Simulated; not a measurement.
A set of 12 reactions (redistribution), with CCSD(T)/CBS values in kJ/mol:

```csv
reaction,ΔE
`CB(O)F` + `CB(N)[TeH]` → `CB(C)O` + `NB(F)[TeH]`,32.9
`[NH2][Y]([OH])[F]` + `O[SiH](F)F` → `[OH][Y]([OH])[F]` + `N[SiH](F)F`,-29.3
`C[O][Cd][F]` + `O[BH][AlH][F]` → `C[O][Cd][OH]` + `F[BH][AlH][F]`,33.8
`N[SiH2][GaH2]` + `C=C(S)C[SeH]` → `C=C(S)[CH2][GaH2]` + `N[SiH2][SeH]`,-115.5
`N[SiH2][GaH2]` + `C[SiH](N)O` → `N[SiH2][SiH](N)O` + `[CH3][GaH2]`,38.5
`N[SiH2][GaH2]` + `C[SiH2]OB[SiH3]` → `C[SiH2]O[SiH2]N` + `[SiH3][BH][GaH2]`,11.7
`[F][Ge]([F])([Cl])[SeH]` + `C[O][Ti]([F])([Cl])[SeH]` → `C[O][Ge]([F])([Cl])[SeH]` + `[F][Ti]([F])([Cl])[SeH]`,9.6
`C[N](C)[InH][Br]` + `CBN` → `[NH2][InH][Br]` + `CBN(C)C`,-7.4
`[CH3][GeH]([NH2])[OH]` + `N[Si]S` → `[CH3][GeH]([NH2])[NH2]` + `O[Si]S`,13.8
`[SiH3][O][Mg][SH]` + `CO[SiH](N)[SiH3]` → `[NH2][Mg][O][SiH3]` + `CO[SiH]([SiH3])S`,63.6
`CO[SiH](C)N` + `BC#CC` → `CO[SiH](C)C` + `BC#CN`,77.2
`C[S][AlH][CH2]F` + `BC[SiH3]` → `C[S][AlH2]` + `BC[SiH2]CF`,-3.9
```

Gas-phase electronic energies from the program, PBE0-D4/def2-TZVP geometries. CBS: MP2 limit from def2 TZ/QZ plus the TZ coupled-cluster correction, frozen cores. This one scheme is used for every species. Functionals use def2-TZVPP. B3LYP here is the variant with VWN-RPA as its local correlation; programs differ in this. def2 core potentials past Kr. For Br, Cd, Ga, Ge, In, Mg, Se, Te, Ti, Y outer-core shells are correlated without core-valence functions, which leaves a few kJ/mol of doubt a bond. Scalar relativity is left out up to krypton. Each species was taken in one conformer, which may not be the lowest. Close contacts that the SMILES don't draw, and that count in the energies: Ga···S 2.69 Å in `C=C(S)[CH2][GaH2]`.

**Question.** Give the mean, mean absolute and largest difference (level minus CCSD(T)/CBS, kJ/mol) for: PBE-D4, r2SCAN-D4, B3LYP-D4, ωB97X-V, B2PLYP, r2SCAN, PBE0, HF/def2-TZVPP, MP2/def2-TZVPP, SCS-MP2/def2-TZVPP, CCSD/def2-TZVPP, CCSD(T)/def2-TZVPP, SCS-MP2/def2-QZVPP, HF/CBS(def2). (Estimate.)

**Answer.** The calculation gave: 
```json
{"level": "PBE-D4", "mean": "-1.5", "mean absolute": "7.0", "largest": "-31.8"}
{"level": "r2SCAN-D4", "mean": "-1.9", "mean absolute": "4.3", "largest": "-22.7"}
{"level": "B3LYP-D4", "mean": "-0.1", "mean absolute": "4.2", "largest": "-17.9"}
{"level": "ωB97X-V", "mean": "-1.0", "mean absolute": "4.3", "largest": "-13.1"}
{"level": "B2PLYP", "mean": "0.4", "mean absolute": "2.7", "largest": "-9.4"}
{"level": "r2SCAN", "mean": "-1.8", "mean absolute": "4.4", "largest": "-22.7"}
{"level": "PBE0", "mean": "-0.4", "mean absolute": "5.3", "largest": "-24.6"}
{"level": "HF/def2-TZVPP", "mean": "2.8", "mean absolute": "5.3", "largest": "16.2"}
{"level": "MP2/def2-TZVPP", "mean": "-0.3", "mean absolute": "2.4", "largest": "-7.5"}
{"level": "SCS-MP2/def2-TZVPP", "mean": "0.4", "mean absolute": "1.9", "largest": "5.6"}
{"level": "CCSD/def2-TZVPP", "mean": "0.5", "mean absolute": "2.0", "largest": "7.0"}
{"level": "CCSD(T)/def2-TZVPP", "mean": "0.3", "mean absolute": "1.8", "largest": "5.0"}
{"level": "SCS-MP2/def2-QZVPP", "mean": "0.3", "mean absolute": "1.7", "largest": "7.5"}
{"level": "HF/CBS(def2)", "mean": "3.1", "mean absolute": "5.9", "largest": "17.2"}
```

The largest T1 diagnostic in the set is 0.024, for `[F][Ti]([F])([Cl])[SeH]` (customary mark 0.02).

CCSD(T)/CBS is a level of theory with its own doubt, and the functionals carry their triple-zeta basis error, so these figures describe this set and don't rank the functionals.

Wall times of runs on species here (5 to 15 atoms): PBE-D4/def2-TZVPP single point (46 runs), 0.9 to 14 s each on 2 to 4 threads, plus one NVIDIA H100 GPU for 5 of the runs; B3LYP-D4/def2-TZVPP single point (46 runs), 1.2 to 20 s each on 2 to 4 threads, plus one NVIDIA H100 GPU for 5 of the runs; wB97X-V/def2-TZVPP single point (46 runs), 2.5 to 25 s each on 2 to 4 threads, plus one NVIDIA H100 GPU for 5 of the runs; MP2/def2-QZVPP single point (42 runs), 3.8 to 96 s each on 2 to 4 threads, plus one NVIDIA H100 GPU for 6 of the runs; CCSD(T)/def2-QZVPP single point (4 runs), 6 s to 9 min each on 2 to 4 threads, plus one NVIDIA H100 GPU for 2 of the runs; PBE0-D4/def2-TZVP vibrational analysis (36 runs), 22 s to 10 min each on 2 to 4 threads, plus one NVIDIA H100 GPU for 2 of the runs. They ran on various AMD EPYC, Arm Neoverse and Intel Xeon processors (where recorded). Some hosts and some GPUs were shared, so the times are rough. The program was a development build.
